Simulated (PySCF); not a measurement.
**Spin-rotation constants: `InChI=1S/C6H10S2/c7-4-6(8)3-5-1-2-5/h5,7H,1-4H2`**

Cartesian coordinates in Å; atom numbers follow the order of the lines, from 1:
```xyz
18

S     0.8538   -2.0142   -2.0880
C     0.8384   -0.9999   -0.8174
C     1.4096   -1.4232    0.4870
S     2.9050   -0.4260    0.8772
C     0.2375    0.3642   -0.8956
C    -1.1846    0.3249   -0.3571
C    -1.4562    0.6004    1.0895
C    -1.8492    1.6048    0.0481
H     1.6888   -2.4761    0.4870
H     0.7232   -1.2141    1.3090
H     3.6107   -0.8119   -0.1837
H     0.2162    0.6929   -1.9368
H     0.8268    1.0696   -0.3054
H    -1.8010   -0.4203   -0.8456
H    -0.6238    0.8469    1.7320
H    -2.2336    0.0388    1.5850
H    -1.2745    2.5157   -0.0180
H    -2.8959    1.7339   -0.1787
```

The calculation used PySCF 2.14.0, GIAO HCTH407/def2-SVP magnetisability, rotational g tensor and spin-rotation constants, non-relativistic, gas phase. Geometry: GFN2-xTB.

Q: Give the nuclear spin-rotation constants along the inertial axes (H = +C I·J) beside the isotropic shieldings.

A: Rotational constants 1.6144, 0.9909, 0.6841 GHz. A star marks the isotopologue with that one atom substituted, in its own axes.
| atom | isotope | Caa (kHz) | Cbb (kHz) | Ccc (kHz) | mean (kHz) | σ (ppm) |
| --- | --- | --- | --- | --- | --- | --- |
| H9 | 1H | -0.034 | -0.095 | -0.025 | -0.051 | 27.7 |
| H10 | 1H | -0.066 | -0.059 | -0.041 | -0.055 | 27.8 |
| H11 | 1H | -0.090 | -0.065 | -0.068 | -0.074 | 30.2 |
| H12 | 1H | -0.164 | -0.046 | -0.007 | -0.072 | 28.3 |
| H13 | 1H | -0.165 | 0.028 | -0.059 | -0.065 | 28.2 |
| H14 | 1H | -0.160 | -0.015 | -0.063 | -0.079 | 30.9 |
| H15 | 1H | -0.136 | -0.012 | -0.083 | -0.077 | 31.4 |
| H16 | 1H | -0.153 | -0.113 | -0.003 | -0.090 | 31.2 |
| H17 | 1H | -0.177 | -0.087 | -0.015 | -0.093 | 31.6 |
| H18 | 1H | -0.015 | -0.092 | -0.077 | -0.061 | 31.3 |
| S1 | 33S* | 0.890 | 1.054 | 0.238 | 0.727 | -356.9 |
| C2 | 13C* | 0.765 | 0.571 | 0.279 | 0.538 | -57.4 |
| C3 | 13C* | 0.293 | 0.168 | 0.116 | 0.192 | 146.8 |
| S4 | 33S* | 0.328 | 0.260 | 0.148 | 0.245 | 561.6 |
| C5 | 13C* | 0.276 | 0.205 | 0.127 | 0.203 | 138.2 |
| C6 | 13C* | 0.217 | 0.154 | 0.083 | 0.151 | 171.0 |
| C7 | 13C* | 0.157 | 0.118 | 0.094 | 0.123 | 183.6 |

For the geometry as given, no vibrational averaging.

Timing: the PySCF run behind this (18 atoms in its input) took 2 min on one thread of Intel Xeon at 2.5 GHz, with a peak memory of 0.7 GiB. The host was shared with other jobs, which can slow a run.
